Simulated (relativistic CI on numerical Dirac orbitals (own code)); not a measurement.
# Level scheme of At⁶⁸⁺

These numbers are calculated, not measured: Dirac-Coulomb-Breit CI, orbitals from a KLI potential per configuration, model QED, unscaled Slater integrals (own radial code, finite nucleus).

Configurations in the expansion (outside the closed core [Ne]): 3s²3p⁵, 3s²3p⁴3d, 3s3p⁶, 3s3p⁵3d, 3s3p⁴3d², 3p⁶3d, 3s²3p³3d4p, 3s²3p⁴4s, 3s3p⁴3d4s, 3p⁶4s, 3s²3p⁴4p, 3p⁶4p, 3s²3p³3d², 3s²3p²3d³, 3s3p³3d³, 3s²3p²3d²4s, 3s²3p²3d²4p. Double excitations out of closed p, d and f shells are left out; levels of such configurations are missing from the list, as are those of other unlisted configurations, and high levels can miss mixing partners.

The lowest level is 3s²3p⁵ ²P°3/2, with 99 % of that term; Hund's rules for 3s²3p⁵ give ²P° with J = 3/2, in agreement.

```csv
No.,Configuration,Term,J,E (Ry),%,Landé g,jj configuration (%)
1,3s²3p⁵,²P°,3/2,0.0000,99,1.316,3p3/2^3 (99)
2,3s²3p⁴3d,⁴D,3/2,20.7534,34,1.163,3p3/2^2 3d3/2 (99)
3,3s²3p⁴3d,⁴D,5/2,21.3538,34,1.152,3p3/2^2 3d3/2 (98)
4,3s²3p⁴3d,⁴P,1/2,21.4170,52,1.760,3p3/2^2 3d3/2 (99)
5,3s²3p⁴3d,²F,7/2,21.5663,37,1.093,3p3/2^2 3d3/2 (100)
6,3s²3p⁴3d,²D,3/2,23.3402,64,0.827,3p3/2^2 3d3/2 (99)
7,3s²3p⁴3d,²F,7/2,31.9566,48,1.240,3p3/2^2 3d5/2 (99)
8,3s²3p⁴3d,⁴F,9/2,32.1168,67,1.244,3p3/2^2 3d5/2 (100)
9,3s²3p⁴3d,²P,1/2,32.8644,61,1.113,3p3/2^2 3d5/2 (99)
10,3s²3p⁴3d,²D,5/2,34.7078,56,1.199,3p3/2^2 3d5/2 (100)
11,3s²3p⁴3d,²P,3/2,35.3024,43,1.195,3p3/2^2 3d5/2 (98)
12,3s²3p⁴3d,²D,5/2,35.6641,60,1.185,3p3/2^2 3d5/2 (97)
13,3s²3p³3d²,⁴F°,3/2,42.8607,28,0.882,3p3/2 3d3/2^2 (99)
14,3s²3p³3d²,⁴F°,5/2,43.4494,23,0.972,3p3/2 3d3/2^2 (98)
15,3s²3p³3d²,⁴D°,1/2,43.4933,47,0.203,3p3/2 3d3/2^2 (99)
16,3s²3p³3d²,²G°,7/2,43.5598,25,1.026,3p3/2 3d3/2^2 (99)
17,3s²3p³3d²,²P°,3/2,45.7752,22,1.354,3p3/2 3d3/2^2 (98)
18,3s²3p⁵,²P°,1/2,50.3275,99,0.640,3p1/2 3p3/2^4 (99)
19,3s²3p³3d²,⁴G°,9/2,53.8024,33,1.167,3p3/2 3d3/2 3d5/2 (100)
20,3s²3p³3d²,²F°,7/2,54.2263,22,1.197,3p3/2 3d3/2 3d5/2 (99)
21,3s²3p³3d²,⁴D°,3/2,55.1696,34,1.097,3p3/2 3d3/2 3d5/2 (99)
22,3s²3p³3d²,⁴P°,1/2,55.1989,43,1.646,3p3/2 3d3/2 3d5/2 (99)
23,3s²3p³3d²,²F°,5/2,55.2376,25,1.094,3p3/2 3d3/2 3d5/2 (99)
24,3s²3p³3d²,⁴D°,5/2,55.2883,27,1.398,3p3/2 3d3/2 3d5/2 (99)
25,3s²3p³3d²,²H°,11/2,55.3725,40,1.135,3p3/2 3d3/2 3d5/2 (98)
26,3s²3p³3d²,²F°,7/2,55.7856,29,1.105,3p3/2 3d3/2 3d5/2 (99)
27,3s²3p³3d²,²G°,7/2,56.8662,23,1.110,3p3/2 3d3/2 3d5/2 (97)
28,3s²3p³3d²,²D°,5/2,56.9100,27,1.179,3p3/2 3d3/2 3d5/2 (97)
29,3s²3p³3d²,²P°,3/2,57.2154,24,1.266,3p3/2 3d3/2 3d5/2 (98)
30,3s²3p³3d²,²G°,9/2,57.4916,39,1.069,3p3/2 3d3/2 3d5/2 (99)
31,3s²3p³3d²,⁴F°,3/2,57.9910,25,1.081,3p3/2 3d3/2 3d5/2 (98)
32,3s²3p³3d²,²F°,5/2,58.5936,45,0.935,3p3/2 3d3/2 3d5/2 (99)
33,3s²3p³3d²,²P°,1/2,58.8054,47,0.670,3p3/2 3d3/2 3d5/2 (98)
34,3s²3p³3d²,⁴G°,11/2,66.0932,41,1.203,3p3/2 3d5/2^2 (98)
35,3s²3p²3d³,⁴F,3/2,66.4136,33,0.735,3p1/2^2 3d3/2^3 (99)
36,3s²3p³3d²,²D°,5/2,66.7745,29,1.210,3p3/2 3d5/2^2 (98)
37,3s²3p³3d²,²F°,7/2,67.0842,30,1.226,3p3/2 3d5/2^2 (99)
38,3s²3p³3d²,⁴F°,9/2,67.3467,41,1.207,3p3/2 3d5/2^2 (99)
39,3s3p⁶,²S,1/2,67.9896,70,1.864,3s (70)
40,3s²3p³3d²,²P°,1/2,68.4824,48,0.943,3p3/2 3d5/2^2 (98)
41,3s²3p³3d²,²F°,7/2,69.8921,32,1.166,3p3/2 3d5/2^2 (97)
42,3s²3p⁴3d,⁴D,1/2,70.1013,77,0.297,3p1/2 3p3/2^3 3d3/2 (93)
43,3s²3p³3d²,²D°,5/2,70.1429,29,1.153,3p3/2 3d5/2^2 (99)
44,3s²3p³3d²,²P°,3/2,70.1994,32,1.283,3p3/2 3d5/2^2 (99)
45,3s²3p⁴3d,⁴F,3/2,70.9951,35,0.905,3p1/2 3p3/2^3 3d3/2 (98)
```

Energies count from the lowest computed level; ° marks odd parity. Filled j subshells are mostly left out of the jj labels.

The mean weight of the leading LS term, summed over parents, in these 45 levels is 42 %, and that of the leading jj configuration (from the same eigenvectors) 98 %, so jj coupling describes them better and the LS labels are nominal.

At this charge energies of transitions that change n are usually good to better than 1 %, and those within a shell (Δn = 0) to a few per cent.

LS names give the leading component of a level, which can be under half, so a name can repeat, a term be missing and a line seem to break the LS rules.

Cost: the calculation behind this took 2.3 s of wall time on one thread of Arm Neoverse N1. The host was shared, so the time is rough.
